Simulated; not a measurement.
The multiplicity was assumed; other spin states weren't computed.

All values below come from an electronic-structure code with r2SCAN-D4/def2-SVP. No frequencies were computed at this level.

Input:
```yaml
crystal:
  periodic: [false, false, false]
  atoms:
    - { symbol: Co, position_ang: [0.107976, -0.010578, 0.022114] }
    - { symbol: O, position_ang: [-1.050141, 1.364112, -0.01152] }
    - { symbol: C, position_ang: [-1.008064, 2.512321, 0.55742] }
    - { symbol: C, position_ang: [-2.160868, 3.339497, 0.571251] }
    - { symbol: C, position_ang: [-2.140699, 4.576313, 1.154955] }
    - { symbol: C, position_ang: [-0.972015, 5.075587, 1.745659] }
    - { symbol: C, position_ang: [0.166136, 4.314844, 1.740969] }
    - { symbol: C, position_ang: [0.17987, 3.032046, 1.163948] }
    - { symbol: C, position_ang: [1.369434, 2.267743, 1.129198] }
    - { symbol: N, position_ang: [1.456907, 1.063003, 0.651516] }
    - { symbol: C, position_ang: [2.779011, 0.469924, 0.564753] }
    - { symbol: C, position_ang: [2.603711, -1.044003, 0.625385] }
    - { symbol: N, position_ang: [1.349115, -1.361686, -0.032142] }
    - { symbol: C, position_ang: [1.227981, -2.544687, -0.554722] }
    - { symbol: C, position_ang: [0.034481, -3.054768, -1.116642] }
    - { symbol: C, position_ang: [0.004383, -4.334193, -1.700529] }
    - { symbol: C, position_ang: [-1.155461, -4.850118, -2.213053] }
    - { symbol: C, position_ang: [-2.336663, -4.099002, -2.144819] }
    - { symbol: C, position_ang: [-2.348654, -2.857411, -1.571138] }
    - { symbol: C, position_ang: [-1.166282, -2.279118, -1.041024] }
    - { symbol: O, position_ang: [-1.209522, -1.120671, -0.493423] }
    - { symbol: H, position_ang: [-3.056663, 2.947622, 0.114695] }
    - { symbol: H, position_ang: [-3.035835, 5.181588, 1.161471] }
    - { symbol: H, position_ang: [-0.974787, 6.055495, 2.198015] }
    - { symbol: H, position_ang: [1.076694, 4.68981, 2.188257] }
    - { symbol: H, position_ang: [2.274294, 2.746511, 1.509576] }
    - { symbol: H, position_ang: [3.437048, 0.831864, 1.364174] }
    - { symbol: H, position_ang: [3.220664, 0.748654, -0.399989] }
    - { symbol: H, position_ang: [2.535749, -1.362652, 1.672922] }
    - { symbol: H, position_ang: [3.447661, -1.566544, 0.158711] }
    - { symbol: H, position_ang: [2.091815, -3.212771, -0.542438] }
    - { symbol: H, position_ang: [0.922165, -4.904969, -1.74151] }
    - { symbol: H, position_ang: [-1.166812, -5.829616, -2.666159] }
    - { symbol: H, position_ang: [-3.249126, -4.51175, -2.550687] }
    - { symbol: H, position_ang: [-3.253805, -2.272595, -1.514895] }
basis:
  gaussian: { orbitals: def2-svp }
hamiltonian:
  xc: r2scan
  dispersion: d4
relax:
  max_steps: 150
magnetization:
  spin_polarized: true
  initial_magnetization: 1
```

Output:

```
[...]
4356 factors; their error is unknown
mean field evaluation 1: about -61465.9742 eV, gradient 6.7e1 eV
mean field evaluation 2: about -61437.6576 eV, gradient 1.1e2 eV
mean field evaluation 4: about -61487.2913 eV, gradient 1.9e1 eV
mean field evaluation 8: about -61488.8533 eV, gradient 8.1e-1 eV
mean field evaluation 16: about -61488.6228 eV, gradient 1.4e-1 eV
mean field evaluation 32: about -61488.6236 eV, gradient 2.2e-3 eV
mean field evaluation 64: about -61488.5202 eV, gradient 7.7e-1 eV
mean field -61488.62355963 eV, -2259.6652373303 hartree, gradient 4.1e-6 eV, S^2 0.789794; 8 other end points of the search recorded, 0 dependent functions left out
reference -61488.62358771 eV, -2259.6652383623 hartree; 84, 83 occupied and 297, 298 virtual orbitals, 4356 factors
relax step   1: F+E_penalty+E_count = -61489.02331497 eV  Δ(F+E_penalty+E_count) = +0.000e0 eV  max|allowed force component| = 9.354e-1 eV/Å  Δτ_max = 0.0000 Å  (250 SCF iters, accepted)
these checks for a lower state are left out or cut short: starts, cluster_reference, orbital_swaps, neighbouring_geometries, increment
4356 factors; their error is unknown
mean field evaluation 96: about -61488.7980 eV, gradient 7.2e-5 eV
mean field -61488.79795923 eV, -2259.6716463974 hartree, gradient 2.8e-6 eV, S^2 0.794751; 0 other end points of the search recorded, 0 dependent functions left out
reference -61488.79798740 eV, -2259.6716474328 hartree; 84, 83 occupied and 297, 298 virtual orbitals, 4356 factors
relax step   2: F+E_penalty+E_count = -61489.19527510 eV  Δ(F+E_penalty+E_count) = -1.720e-1 eV  max|allowed force component| = 4.675e-1 eV/Å  Δτ_max = 0.0512 Å  (117 SCF iters, accepted)
these checks for a lower state are left out or cut short: starts, cluster_reference, orbital_swaps, neighbouring_geometries, increment
4356 factors; their error is unknown
mean field -61488.83009176 eV, -2259.6728272464 hartree, gradient 7.1e-7 eV, S^2 0.797795; 0 other end points of the search recorded, 0 dependent functions left out
reference -61488.83012001 eV, -2259.6728282844 hartree; 84, 83 occupied and 297, 298 virtual orbitals, 4356 factors
relax step   3: F+E_penalty+E_count = -61489.22592604 eV  Δ(F+E_penalty+E_count) = -3.065e-2 eV  max|allowed force component| = 1.493e-1 eV/Å  Δτ_max = 0.0615 Å  (185 SCF iters, accepted)
these checks for a lower state are left out or cut short: starts, cluster_reference, orbital_swaps, neighbouring_geometries, increment
4356 factors; their error is unknown
mean field evaluation 128: about -61489.0400 eV, gradient 2.3e0 eV
mean field -61488.83364602 eV, -2259.6729578630 hartree, gradient 5.8e-7 eV, S^2 0.797722; 0 other end points of the search recorded, 0 dependent functions left out
reference -61488.83367429 eV, -2259.6729589019 hartree; 84, 83 occupied and 297, 298 virtual orbitals, 4356 factors
relax step   4: F+E_penalty+E_count = -61489.22922439 eV  Δ(F+E_penalty+E_count) = -3.298e-3 eV  max|allowed force component| = 1.153e-1 eV/Å  Δτ_max = 0.0365 Å  (206 SCF iters, accepted)
these checks for a lower state are left out or cut short: starts, cluster_reference, orbital_swaps, neighbouring_geometries, increment
4356 factors; their error is unknown
mean field evaluation 160: about -61488.8412 eV, gradient 1.2e-1 eV
mean field -61488.84252045 eV, -2259.6732839920 hartree, gradient 1.4e-7 eV, S^2 0.791795; 0 other end points of the search recorded, 0 dependent functions left out
reference -61488.84254870 eV, -2259.6732850305 hartree; 84, 83 occupied and 297, 298 virtual orbitals, 4356 factors
relax step   5: F+E_penalty+E_count = -61489.23868138 eV  Δ(F+E_penalty+E_count) = -9.457e-3 eV  max|allowed force component| = 1.636e-1 eV/Å  Δτ_max = 0.0672 Å  (202 SCF iters, accepted)
these checks for a lower state are left out or cut short: starts, cluster_reference, orbital_swaps, neighbouring_geometries, increment
4356 factors; their error is unknown
mean field evaluation 192: about -61488.8503 eV, gradient 2.2e-5 eV
mean field -61488.85031465 eV, -2259.6735704237 hartree, gradient 7.8e-6 eV, S^2 0.792705; 0 other end points of the search recorded, 0 dependent functions left out
reference -61488.85034281 eV, -2259.6735714587 hartree; 84, 83 occupied and 297, 298 virtual orbitals, 4356 factors
relax step   6: F+E_penalty+E_count = -61489.24708956 eV  Δ(F+E_penalty+E_count) = -8.408e-3 eV  max|allowed force component| = 2.017e-1 eV/Å  Δτ_max = 0.1950 Å  (110 SCF iters, accepted)
these checks for a lower state are left out or cut short: starts, cluster_reference, orbital_swaps, neighbouring_geometries, increment
4356 factors; their error is unknown
mean field -61488.75453171 eV, -2259.6700504655 hartree, gradient 1.3e-6 eV, S^2 0.803407; 0 other end points of the search recorded, 0 dependent functions left out
reference -61488.75456004 eV, -2259.6700515068 hartree; 84, 83 occupied and 297, 298 virtual orbitals, 4356 factors
relax step   7: F+E_penalty+E_count = -61489.14755929 eV  Δ(F+E_penalty+E_count) = +9.953e-2 eV  max|allowed force component| = 8.331e-1 eV/Å  Δτ_max = 0.1090 Å  (171 SCF iters, rejected (line search))
these checks for a lower state are left out or cut short: starts, cluster_reference, orbital_swaps, neighbouring_geometries, increment
4356 factors; their error is unknown
mean field evaluation 224: about -61488.8674 eV, gradient 1.1e-3 eV
mean field -61488.86735092 eV, -2259.6741964951 hartree, gradient 6.5e-6 eV, S^2 0.794161; 0 other end points of the search recorded, 0 dependent functions left out
reference -61488.86737911 eV, -2259.6741975309 hartree; 84, 83 occupied and 297, 298 virtual orbitals, 4356 factors
relax step   8: F+E_penalty+E_count = -61489.26316659 eV  Δ(F+E_penalty+E_count) = -1.608e-2 eV  max|allowed force component| = 1.980e-1 eV/Å  Δτ_max = 0.0545 Å  (97 SCF iters, accepted)
these checks for a lower state are left out or cut short: starts, cluster_reference, orbital_swaps, neighbouring_geometries, increment
4356 factors; their error is unknown
mean field -61488.87158580 eV, -2259.6743521241 hartree, gradient 8.3e-6 eV, S^2 0.794629; 0 other end points of the search recorded, 0 dependent functions left out
reference -61488.87161400 eV, -2259.6743531603 hartree; 84, 83 occupied and 297, 298 virtual orbitals, 4356 factors
relax step   9: F+E_penalty+E_count = -61489.26725116 eV  Δ(F+E_penalty+E_count) = -4.085e-3 eV  max|allowed force component| = 9.919e-2 eV/Å  Δτ_max = 0.0255 Å  (93 SCF iters, accepted)
these checks for a lower state are left out or cut short: starts, cluster_reference, orbital_swaps, neighbouring_geometries, increment
4356 factors; their error is unknown
mean field evaluation 256: about -61488.8742 eV, gradient 2.7e-3 eV
mean field -61488.87421587 eV, -2259.6744487773 hartree, gradient 1.1e-6 eV, S^2 0.795010; 0 other end points of the search recorded, 0 dependent functions left out
reference -61488.87424407 eV, -2259.6744498137 hartree; 84, 83 occupied and 297, 298 virtual orbitals, 4356 factors
relax step  10: F+E_penalty+E_count = -61489.26978546 eV  Δ(F+E_penalty+E_count) = -2.534e-3 eV  max|allowed force component| = 3.090e-2 eV/Å  Δτ_max = 0.0452 Å  (144 SCF iters, accepted)
these checks for a lower state are left out or cut short: starts, cluster_reference, orbital_swaps, neighbouring_geometries, increment
4356 factors; their error is unknown
mean field -61488.87529659 eV, -2259.6744884930 hartree, gradient 4.4e-6 eV, S^2 0.795271; 0 other end points of the search recorded, 0 dependent functions left out
reference -61488.87532478 eV, -2259.6744895290 hartree; 84, 83 occupied and 297, 298 virtual orbitals, 4356 factors
relax step  11: F+E_penalty+E_count = -61489.27094501 eV  Δ(F+E_penalty+E_count) = -1.160e-3 eV  max|allowed force component| = 3.162e-2 eV/Å  Δτ_max = 0.0485 Å  (88 SCF iters, accepted)
these checks for a lower state are left out or cut short: starts, cluster_reference, orbital_swaps, neighbouring_geometries, increment
4356 factors; their error is unknown
mean field evaluation 288: about -61488.8756 eV, gradient 2.4e-5 eV
mean field -61488.87557086 eV, -2259.6744985721 hartree, gradient 1.2e-5 eV, S^2 0.795183; 0 other end points of the search recorded, 0 dependent functions left out
reference -61488.87559904 eV, -2259.6744996078 hartree; 84, 83 occupied and 297, 298 virtual orbitals, 4356 factors
relax step  12: F+E_penalty+E_count = -61489.27129170 eV  Δ(F+E_penalty+E_count) = -3.467e-4 eV  max|allowed force component| = 1.704e-2 eV/Å  Δτ_max = 0.0300 Å  (90 SCF iters, accepted)
these checks for a lower state are left out or cut short: starts, cluster_reference, orbital_swaps, neighbouring_geometries, increment
4356 factors; their error is unknown
mean field -61488.87559434 eV, -2259.6744994350 hartree, gradient 9.1e-7 eV, S^2 0.795175; 0 other end points of the search recorded, 0 dependent functions left out
reference -61488.87562251 eV, -2259.6745004705 hartree; 84, 83 occupied and 297, 298 virtual orbitals, 4356 factors
relax step  13: F+E_penalty+E_count = -61489.27134811 eV  Δ(F+E_penalty+E_count) = -5.640e-5 eV  max|allowed force component| = 8.538e-3 eV/Å  Δτ_max = 0.0053 Å  (141 SCF iters, accepted)
4356 factors; their error is unknown
mean field evaluation 320: about -61423.8382 eV, gradient 1.3e2 eV
mean field evaluation 352: about -61488.8756 eV, gradient 1.3e-3 eV
mean field evaluation 384: about -61488.8496 eV, gradient 4.6e-1 eV
mean field -61488.87559434 eV, -2259.6744994350 hartree, gradient 9.1e-7 eV, S^2 0.795175; 9 other end points of the search recorded, 0 dependent functions left out
reference -61488.87562251 eV, -2259.6745004705 hartree; 84, 83 occupied and 297, 298 virtual orbitals, 4356 factors
Total energy: -61489.27137628 eV, -2259.6890441533 hartree
Atom 0 at     0.097590    -0.010463     0.021711 Å, force    -0.004633     0.000462    -0.001047 eV/Å
Atom 1 at    -1.197170     1.273127     0.284408 Å, force    -0.002998    -0.002384    -0.001691 eV/Å
Atom 2 at    -1.074587     2.478564     0.738668 Å, force     0.002205     0.001663     0.002662 eV/Å
Atom 3 at    -2.242799     3.280239     0.890482 Å, force    -0.000101     0.000204     0.001328 eV/Å
Atom 4 at    -2.166425     4.574926     1.370024 Å, force    -0.001618     0.003075    -0.008538 eV/Å
Atom 5 at    -0.926108     5.151429     1.731373 Å, force     0.000706    -0.001028     0.004849 eV/Å
Atom 6 at     0.225866     4.400341     1.603184 Å, force     0.000279     0.000525    -0.002359 eV/Å
Atom 7 at     0.186825     3.067778     1.112850 Å, force     0.000081     0.000764    -0.001759 eV/Å
Atom 8 at     1.393284     2.323590     1.006986 Å, force     0.002984    -0.004172     0.005838 eV/Å
Atom 9 at     1.477596     1.086373     0.580131 Å, force     0.001791     0.004530     0.000123 eV/Å
Atom 10 at     2.788673     0.452653     0.459969 Å, force    -0.000750     0.001759    -0.000274 eV/Å
Atom 11 at     2.571892    -1.025052     0.726595 Å, force    -0.001174    -0.001535    -0.000117 eV/Å
Atom 12 at     1.332684    -1.386486     0.041986 Å, force     0.000720    -0.004681     0.000455 eV/Å
Atom 13 at     1.187061    -2.599104    -0.435884 Å, force     0.005944     0.003153    -0.003962 eV/Å
Atom 14 at     0.012343    -3.089046    -1.068787 Å, force    -0.000805    -0.000677     0.001570 eV/Å
Atom 15 at    -0.016669    -4.422621    -1.557061 Å, force    -0.000856    -0.000464     0.002288 eV/Å
Atom 16 at    -1.135186    -4.931289    -2.187764 Å, force     0.002841     0.000679    -0.004064 eV/Å
Atom 17 at    -2.269047    -4.101353    -2.351716 Å, force    -0.005556    -0.002283     0.006924 eV/Å
Atom 18 at    -2.276233    -2.797797    -1.890520 Å, force     0.000388    -0.000241    -0.001282 eV/Å
Atom 19 at    -1.142999    -2.241844    -1.229350 Å, force     0.002678    -0.002183    -0.001483 eV/Å
Atom 20 at    -1.198549    -1.017431    -0.814392 Å, force    -0.002786     0.002931     0.000376 eV/Å
Atom 21 at    -3.195672     2.826273     0.607026 Å, force    -0.000854    -0.001836    -0.000128 eV/Å
Atom 22 at    -3.083273     5.164980     1.468696 Å, force    -0.000963    -0.001002     0.002349 eV/Å
Atom 23 at    -0.882798     6.176624     2.107390 Å, force     0.000450    -0.000024     0.000215 eV/Å
Atom 24 at     1.197241     4.825095     1.879666 Å, force     0.000853     0.000230     0.000517 eV/Å
Atom 25 at     2.325849     2.827813     1.309305 Å, force    -0.000364    -0.000218    -0.002309 eV/Å
Atom 26 at     3.522403     0.896479     1.155444 Å, force     0.001137     0.000097    -0.000495 eV/Å
Atom 27 at     3.161993     0.594056    -0.571350 Å, force    -0.000163     0.000210    -0.000087 eV/Å
Atom 28 at     2.443689    -1.192619     1.812167 Å, force    -0.000214    -0.000185    -0.000005 eV/Å
Atom 29 at     3.423006    -1.638093     0.381900 Å, force     0.000783    -0.000290     0.000894 eV/Å
Atom 30 at     2.038118    -3.293724    -0.343554 Å, force    -0.001285     0.000388     0.001995 eV/Å
Atom 31 at     0.873998    -5.046141    -1.421548 Å, force     0.000898    -0.000407    -0.000112 eV/Å
Atom 32 at    -1.146252    -5.959885    -2.556761 Å, force     0.000489    -0.000060    -0.000021 eV/Å
Atom 33 at    -3.159108    -4.498480    -2.850306 Å, force     0.000300     0.001051    -0.002468 eV/Å
Atom 34 at    -3.147535    -2.149107    -2.010670 Å, force    -0.000408     0.001946    -0.000182 eV/Å
Dipole moment:     1.090750    -0.116436     0.241377 e Å
```

Cost: around 2.4 core-hours (rough).
